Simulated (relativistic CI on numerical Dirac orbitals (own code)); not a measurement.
# Po XXV: sensitivity of the levels to the model

Base calculation: Dirac-Coulomb-Breit CI, separate exchange-only KLI orbitals for each configuration, model QED, unscaled Slater integrals.

Configuration list (outside the closed core [Ar] 3d10 4s2): 4p⁶4d¹⁰4f¹⁴, 4p⁶4d¹⁰4f¹³5s, 4p⁶4d¹⁰4f¹²5s², 4p⁶4d¹⁰4f¹³5p, 4p⁶4d¹⁰4f¹²5s5p, 4p⁶4d¹⁰4f¹²5p², 4p⁶4d¹⁰4f¹²5s5d, 4p⁶4d¹⁰4f¹³5d, 4p⁶4d¹⁰4f¹²5p5d, 4p⁶4d⁹4f¹³5s², 4p⁶4d¹⁰4f¹³5f, 4p⁶4d⁹4f¹⁴5s, 4p⁶4d¹⁰4f¹³6s, 4p⁶4d¹⁰4f¹²5d², 4p⁶4d⁹4f¹³5s5p, 4p⁶4d¹⁰4f¹³6p, 4p⁶4d⁹4f¹³5p², 4p⁶4d⁹4f¹⁴5p, 4p⁶4d¹⁰4f¹³5g, 4p⁶4d⁹4f¹³5s5d, 4p⁶4d¹⁰4f¹³6d, 4p⁶4d¹⁰4f¹³6f, 4p⁶4d⁹4f¹³5p5d, 4p⁶4d¹⁰4f¹³7s, 4p⁵4d¹⁰4f¹³5s², 4p⁶4d⁸4f¹⁴5s², 4p⁶4d¹⁰4f¹³7p, 4p⁶4d⁹4f¹⁴5d, 4p⁵4d¹⁰4f¹³5s5p, 4p⁶4d⁹4f¹³5d², 4p⁶4d⁸4f¹⁴5s5p, 4p⁵4d¹⁰4f¹⁴5s, 4p⁵4d¹⁰4f¹³5p², 4p⁶4d⁹4f¹⁴5f, 4p⁶4d⁸4f¹⁴5p², 4p⁶4d⁹4f¹⁴6s. Levels of other configurations are missing.

Variants: (1) P86 correlation estimate; (2) non-relativistic limit. Shifts of the energy above 4p⁶4d¹⁰4f¹⁴ ¹S0, in cm⁻¹, for the lowest level and the first level of each name with at least 55 % of one term (blank where a level changes its place among those of its configuration and J or its character, or is not in the variant):

| Level | Base | Δ(1) | Δ(2) |
| --- | --- | --- | --- |
| 4p⁶4d¹⁰4f¹⁴ ¹S0 | 0 | 0 | 0 |
| 4p⁶4d¹⁰4f¹³5s ³F°4 | 511415 | +9970 | +583284 |
| 4p⁶4d¹⁰4f¹³5s ³F°2 | 560391 | +9971 | +534309 |
| 4p⁶4d¹⁰4f¹³5p ³D3 | 935899 | +11927 | +506909 |
| 4p⁶4d¹⁰4f¹³5p ³G3 | 986348 | +11928 | +466658 |
| 4p⁶4d¹⁰4f¹²5s² ³H6 | 1072967 | +18064 | +1175733 |
| 4p⁶4d¹⁰4f¹²5s² ³F4 | 1083730 | +18064 |  |
| 4p⁶4d¹⁰4f¹²5s² ³H5 | 1119090 | +18064 | +1129610 |
| 4p⁶4d¹⁰4f¹²5s² ³F3 | 1133802 | +18065 | +1129049 |
| 4p⁶4d¹⁰4f¹²5s² ³P0 | 1170335 | +18068 | +1147000 |
| 4p⁶4d¹⁰4f¹²5s² ³H4 | 1174345 | +18064 |  |
| 4p⁶4d¹⁰4f¹²5s² ¹I6 | 1180005 | +18066 | +1135508 |
| 4p⁶4d¹⁰4f¹²5s² ³P1 | 1188733 | +18068 | +1128601 |
| 4p⁶4d¹⁰4f¹³5p ³G5 | 1251263 | +11930 | +201743 |
| 4p⁶4d¹⁰4f¹³5p ³F4 | 1273084 | +11931 |  |
| 4p⁶4d¹⁰4f¹³5p ³D1 | 1289784 | +11928 | +153024 |
| 4p⁶4d¹⁰4f¹²5s² ¹S0 | 1293129 | +18068 | +1111306 |

At this charge transitions that keep the count of f electrons are usually good to a few per cent. Terms inside the open d or f shell come out too wide with unscaled integrals, by 10 to 20 % near the neutral atom and by less at high charge. Levels that differ in their count of f electrons can be misplaced by several ten thousand cm⁻¹, since the correlation energy of f electrons is missing or only estimated; rates across such gaps can be off by orders of magnitude.

Ionisation energy from one configuration of each of the two ions, the ground ones as tabulated or assumed: base 782.602 eV; P86 correlation estimate 784.671 eV. The NIST ASD value (theoretical) is 740 ± 40 eV. The gap of more than 2 % comes from missing correlation, or from a tabulated value that is itself an estimate.

LS names give the leading component of a level, which can be under half, so a name can repeat, a term be missing and a line seem to break the LS rules.

Timing: 3 timed runs behind this took 4.2 to 7 s of wall time each, on one thread (processor not recorded).
